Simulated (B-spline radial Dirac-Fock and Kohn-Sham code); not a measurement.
**How the binding energies of Ds¹⁰¹⁺ add up**

System: darmstadtium as Ds¹⁰¹⁺, [He] 2s2 2p5 (predicted ground configuration); nuclear rms radius 6.0522 fm (A = 282).

Level of theory: multi-electron Dirac-Fock with separately optimised hole states, Breit and Lamb-shift corrections added in first order; a radial finite-basis atomic code. The model has no electron correlation. Energies are counted from the vacuum level.

All terms are in eV, carry their sign (relaxation lowers the binding energy) and add up to the binding energy; ⟨r⟩ is the mean radius of the orbital in the initial state.

```csv
subshell,−ε (Koopmans),relaxation,Breit,self-energy,vacuum polarisation,binding energy,⟨r⟩ (bohr)
1s,196202.3,-32.10,-839.20,-753.42,254.36,194832.0,0.010
2s,49004.3,-3.61,-110.05,-148.06,50.03,48792.6,0.041
2p,41458.2,-3.75,-110.50,-21.98,3.75,41325.7,0.044
```

For the deepest level, K (1s), the Breit terms make up -0.431 % of the binding energy, QED -0.256 % and orbital relaxation -0.016 %.

Going to the tabulated ground configuration of the next ion removes an electron from L2,3 (2p), computed at 41325.7 eV. NIST lists 37900 ± 500 eV as the ionisation energy of this species (theoretical), -3425.68 eV from the computed value. Where a p, d or f shell is open in either ion the computed value averages over both j values and all terms, while the table refers to the lowest levels; that difference holds spin-orbit splitting (largest in heavy or highly charged ions), term energies where several electrons share open shells, and correlation, and it can reach 10 % or more.
